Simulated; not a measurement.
The gradient vanishes at this geometry of [iminoborane]+ (point group Cs).

```xyz
4

B      0.8373    -0.4105    -0.3645
N     -0.7369    -0.2208    -0.2309
H      1.4187     0.3425     0.3663
H     -1.5192     0.2888     0.2291
```
Charge +1, spin multiplicity 4.

Problem. Minimum or saddle, according to PBE0/6-31G, unrestricted?

Solution. Minimum. Harmonic wavenumbers (cm⁻¹): 567, 682, 841, 967, 2638, 3335. At this level the state lies 84.4 kcal/mol above the end found at multiplicity 2. At this point <S²> = 3.76.
